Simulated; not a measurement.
Species: Hs+. Configuration: [Rn] 5f14 6d3 7s2 7d2 (not the ground configuration). All-electron calculation, scalar-relativistic Kohn-Sham, AM05, spin-polarised, spherical densities, point nucleus; open shells are filled with parallel spins first (spin-orbit coupling, left out, can overturn this in heavy ions). Program: a radial shooting solver on a logarithmic mesh with Libxc functionals.

Normalised radial functions P(r) = r R(r), r in bohr:

r,6p down,5f up
0.001757,0.0117,0.0000
0.002078,0.0151,0.0000
0.002458,0.0194,0.0000
0.002908,0.0248,0.0000
0.00344,0.0317,0.0000
0.004037,0.0398,0.0000
0.004775,0.0504,0.0000
0.005649,0.0633,0.0001
0.006682,0.0788,0.0001
0.007842,0.0962,0.0002
0.009276,0.1171,0.0003
0.01097,0.1402,0.0006
0.01298,0.1645,0.0011
0.01536,0.1879,0.0020
0.01802,0.2067,0.0035
0.02132,0.2184,0.0061
0.02522,0.2168,0.0106
0.02983,0.1957,0.0181
0.03529,0.1498,0.0303
0.04141,0.0808,0.0488
0.04898,-0.0157,0.0784
0.05794,-0.1253,0.1223
0.06854,-0.2267,0.1845
0.08108,-0.2898,0.2676
0.09515,-0.2852,0.3654
0.1126,-0.1931,0.4804
0.1332,-0.0186,0.5919
0.1575,0.1933,0.6729
0.1863,0.3626,0.6891
0.2187,0.4042,0.6129
0.2587,0.2726,0.4161
0.306,-0.0143,0.1038
0.3619,-0.3456,-0.2864
0.4282,-0.5627,-0.6857
0.5024,-0.5448,-0.9998
0.5944,-0.2644,-1.1965
0.7031,0.1904,-1.2313
0.8317,0.6539,-1.1237
0.9839,0.9732,-0.9236
1.155,1.0722,-0.7000
1.366,0.9747,-0.4764
1.616,0.7489,-0.2932
1.911,0.4920,-0.1618
2.243,0.2850,-0.0818
2.653,0.1361,-0.0347
3.138,0.0537,-0.0125
3.713,0.0170,-0.0037
4.392,0.0042,-0.0009
5.154,0.0009,-0.0002
6.097,0.0001,0.0000
7.212,0.0000,0.0000
8.531,0.0000,0.0000
10.09,0.0000,0.0000
11.84,0.0000,0.0000
14.01,0.0000,0.0000
16.57,0.0000,0.0000

6p down: eigenvalue -68.284 eV, 4 radial nodes at r = 0.0478, 0.135, 0.304, 0.658 bohr, <r> = 1.27 bohr, 90 % of the charge inside 1.81 bohr. 5f up: eigenvalue -65.818 eV, 1 radial node at r = 0.321 bohr, <r> = 0.801 bohr, 90 % of the charge inside 1.22 bohr.

Cost: the run behind this took 0.59 s (wall time) on one thread (processor not recorded).
